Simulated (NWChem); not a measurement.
|  | SMILES | formula | geometry optimised at |
|---|---|---|---|
| A | ClBF | BHClF | PBE0/def2-SVP |
| B | FB[SeH] | BH2SeF | PBE0/def2-SVP |
| C | [CH3][Cd][Cl] | CH3CdCl | PBE-D3(BJ)/def2-SVP |
| D | ClBO | BH2OCl | PBE-D3(BJ)/def2-SVP |

Problem. Rank by static isotropic polarisability, lowest first, as NWChem gives it at PBE/def2-SVPD; def2 core potentials past Kr. Flexible species stand in one conformer each, which need not be the lowest.

Solution. A (30.6 bohr³), D (35.5 bohr³), B (45.6 bohr³), C (62.6 bohr³)
